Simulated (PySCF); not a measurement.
Precursor series Zn Cl-N(CH3)2. All species are isolated molecules in the gas phase. One relaxed conformer stands for each flexible species; it need not be the lowest.

The charge on the central atom (Mulliken) from two functionals at the same geometries (TPSS-D3(BJ)/def2-SVP), both in PySCF: PBE-D3(BJ)/def2-TZVP and TPSSh-D3(BJ)/def2-TZVP. 

```
species                                            PBE-D3(BJ)/def2-TZVP (e)
-------------------------------------------------  ------------------------
0 of 2 Cl replaced by N(CH3)2 ([Zn(Cl)2])                              0.54
1 of 2 Cl replaced by N(CH3)2 ([Zn(Cl)(N(CH3)2)])                      0.29
2 of 2 Cl replaced by N(CH3)2                                          0.05
```

Q: What does TPSSh-D3(BJ)/def2-TZVP give for each?

A: 
- 0 of 2 Cl replaced by N(CH3)2 ([Zn(Cl)2]): 0.62
- 1 of 2 Cl replaced by N(CH3)2 ([Zn(Cl)(N(CH3)2)]): 0.39
- 2 of 2 Cl replaced by N(CH3)2: 0.16
Over these rows, drawn at random from the members with no instability flagged (it was tested for open shells, ions and some series alone), PBE minus TPSSh-D3(BJ): mean -0.10 e, from -0.11 e to -0.08 e.
